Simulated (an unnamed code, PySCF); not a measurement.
Gas-phase reaction 2 R1 + R2 + 3 R3 → 5 P1 + P2, each structure at its B3LYP-D3(BJ)/def2-TZVP stationary point, reached from a drawn start (curvature not checked).
P1: H2 (SMILES [H][H]), charge 0, multiplicity 1.
R1, H2O (SMILES O) (charge 0, multiplicity 1):
```csv
atom,x (Å),y (Å),z (Å)
O,0.0000,0.0000,0.3896
H,0.0000,0.7650,-0.1949
H,0.0000,-0.7650,-0.1949
```
R2, HF (SMILES F) (charge 0, multiplicity 1):
```tsv
atom	x (Å)	y (Å)	z (Å)
F	0.0000	0.0000	0.4622
H	0.0000	0.0000	-0.4622
```
R3: SiH4 (SMILES [SiH4]), charge 0, multiplicity 1.
P2: FH7O2Si3 (SMILES F[SiH](O[SiH3])O[SiH3]), charge 0, multiplicity 1.

P less R. No zero-point or thermal terms. One arrangement of each flexible species, with no search for the lowest.

Correlated levels freeze the cores.

Programs: the unnamed code with Gaussian orbitals; PySCF for the D3/D4 terms. Each number belongs to the level named beside it.

```csv
level,reaction energy (kcal/mol)
HF/cc-pV(Q+d)Z,-111.82
PBE-D3(BJ)/def2-TZVPP,-100.19
BLYP/def2-TZVPP,-103.59
BLYP-D4/def2-TZVPP,-112.83
r2SCAN-D4/def2-TZVPP,-115.18
B3LYP/def2-TZVPP,-105.57
PBE0-D4/def2-TZVPP,-102.65
SCS-MP2/cc-pV(Q+d)Z,___
CCSD(T)/cc-pV(T+d)Z,___
```

Problem. Complete the blanks.

Solution. 
- SCS-MP2/cc-pV(Q+d)Z, reaction energy (kcal/mol): -118.56
- CCSD(T)/cc-pV(T+d)Z, reaction energy (kcal/mol): -112.96
